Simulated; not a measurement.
A set of 12 reactions (group exchange), with CCSD(T)/CBS values in kJ/mol:

```json
{"reaction": "`Cl[SiH2]Br` + `O[SiH3]` → `O[SiH2][SiH2]Br` + HCl", "ΔE": "96.7"}
{"reaction": "`CO/C(F)=[CH]/[AlH2]` + `F[CH2][AlH2]` → `[AlH2][CH2][AlH2]` + `CO/C(F)=C/F`", "ΔE": "-6.9"}
{"reaction": "`[CH3][Ga]([CH3])[SeH]` + `N[SiH2][AlH2]` → `N[SiH2][AlH][SeH]` + `[CH3][GaH][CH3]`", "ΔE": "-6.3"}
{"reaction": "`C=[N][GeH]1[CH2][O]1` + BH₃ → `[BH2][GeH]1[CH2][O]1` + `C=N`", "ΔE": "-12.3"}
{"reaction": "`F[SiH2]OBS` + CH₄ → `CBO[SiH2]F` + H₂S", "ΔE": "73.1"}
{"reaction": "`CC(C)[Si]F` + `C=CC(=O)O` → `C=C(C)C(=O)O` + `CC[Si]F`", "ΔE": "-16.2"}
{"reaction": "`[NH]=[Mo](=[NH])([OH])[Cl]` + CH₄ → `[CH3][Mo](=[NH])(=[NH])[Cl]` + H₂O", "ΔE": "88.9"}
{"reaction": "`O[Si](F)(Cl)Cl` + `C[SiH2]O` → `O[SiH2]C[Si](O)(Cl)Cl` + H–F", "ΔE": "109.2"}
{"reaction": "`CC(Cl)B(F)F` + `CCC=O` → `O=CB(F)F` + `CCC(C)Cl`", "ΔE": "32.4"}
{"reaction": "`[O]=[Re](=[O])(=[O])[O][Re](=[O])(=[O])=[O]` + CH₄ → `[CH3][Re](=[O])(=[O])=[O]` + `[O]=[Re](=[O])(=[O])[OH]`", "ΔE": "62.1"}
{"reaction": "`CCOB(Cl)Cl` + `[F][GeH]` → `C[CH2][Ge][F]` + `OB(Cl)Cl`", "ΔE": "-76.9"}
{"reaction": "`CBN[SiH2]C` + `C[SiH2]F` → `C[SiH2]C[SiH2]F` + `CBN`", "ΔE": "38.5"}
```

Computed with an electronic-structure code on PBE0-D4/def2-TZVP structures; ΔE is electronic, products minus reactants. CCSD(T)/CBS adds triple-zeta CCSD(T) − MP2 to the extrapolated MP2 energy (def2 sets, frozen cores). This one scheme is used for every species. Double bonds are as drawn, so ΔE can hold a change between cis and trans. DFT in def2-TZVPP. B3LYP here is the variant with VWN-RPA as its local correlation; programs differ in this. Elements past krypton have def2 core potentials. For Br, Ga, Ge, Mo, Re, Se outer-core shells are correlated without core-valence functions, which leaves a few kJ/mol of doubt a bond. Scalar relativity is left out up to krypton. One conformer a species, not always the lowest.

(1) Give the mean, mean absolute and largest difference (level minus CCSD(T)/CBS, kJ/mol) for: PBE-D4, r2SCAN-D4, PBE0-D4, ωB97X-V, PBE0, B3LYP, MP2/def2-TZVPP, SCS-MP2/def2-TZVPP, CCSD/def2-TZVPP, CCSD(T)/def2-TZVPP, HF/def2-QZVPP, MP2/def2-QZVPP, SCS-MP2/def2-QZVPP, HF/CBS(def2). (Best estimate.)

The largest T1 diagnostic in the set is 0.025, for `[O]=[Re](=[O])(=[O])[O][Re](=[O])(=[O])=[O]` (customary mark 0.02).

CCSD(T)/CBS is a level of theory with its own doubt, and the functionals carry their triple-zeta basis error, so these figures describe this set and don't rank the functionals.

Answers

(1) The program gave:
```json
{"level": "PBE-D4", "mean": "-1.6", "mean absolute": "8.1", "largest": "-17.9"}
{"level": "r2SCAN-D4", "mean": "3.1", "mean absolute": "6.8", "largest": "20.5"}
{"level": "PBE0-D4", "mean": "-1.3", "mean absolute": "5.4", "largest": "-11.1"}
{"level": "ωB97X-V", "mean": "3.3", "mean absolute": "4.8", "largest": "15.4"}
{"level": "PBE0", "mean": "-0.6", "mean absolute": "5.5", "largest": "11.2"}
{"level": "B3LYP", "mean": "5.5", "mean absolute": "7.0", "largest": "22.4"}
{"level": "MP2/def2-TZVPP", "mean": "4.6", "mean absolute": "5.7", "largest": "32.3"}
{"level": "SCS-MP2/def2-TZVPP", "mean": "6.3", "mean absolute": "6.5", "largest": "27.5"}
{"level": "CCSD/def2-TZVPP", "mean": "1.6", "mean absolute": "2.6", "largest": "6.9"}
{"level": "CCSD(T)/def2-TZVPP", "mean": "1.5", "mean absolute": "2.2", "largest": "6.8"}
{"level": "HF/def2-QZVPP", "mean": "11.8", "mean absolute": "14.1", "largest": "41.1"}
{"level": "MP2/def2-QZVPP", "mean": "3.8", "mean absolute": "5.5", "largest": "28.6"}
{"level": "SCS-MP2/def2-QZVPP", "mean": "5.7", "mean absolute": "5.9", "largest": "23.9"}
{"level": "HF/CBS(def2)", "mean": "11.9", "mean absolute": "14.1", "largest": "41.6"}
```

Wall-clock times of runs on species here (2 to 15 atoms): PBE-D4/def2-TZVPP single point (46 runs), 0.2 to 13 s each on 2 to 4 threads, plus one NVIDIA H100 GPU for 2 of the runs; r2SCAN-D4/def2-TZVPP single point (46 runs), 0.45 to 38 s each on 2 to 4 threads, plus one NVIDIA H100 GPU for 2 of the runs; CCSD(T)/def2-QZVPP single point (10 runs), 0.75 to 29 s each on 2 threads, plus one NVIDIA H100 GPU for 2 of the runs; MP2/def2-QZVPP single point (36 runs), 4.3 to 66 s each on 2 to 4 threads, plus one NVIDIA H100 GPU for 3 of the runs; PBE0-D4/def2-TZVP relaxation (46 runs), 0.6 s to 2.5 min each on 2 to 4 threads, plus one NVIDIA H100 GPU for 3 of the runs; PBE0-D4/def2-TZVP vibrational analysis (37 runs), 0.8 s to 3.7 min each on 2 to 4 threads, plus one NVIDIA H100 GPU for one of the runs. They ran on various AMD EPYC, Arm Neoverse and Intel Xeon processors (where recorded). Some hosts and some GPUs were shared, so the times are rough. The program was a development build.
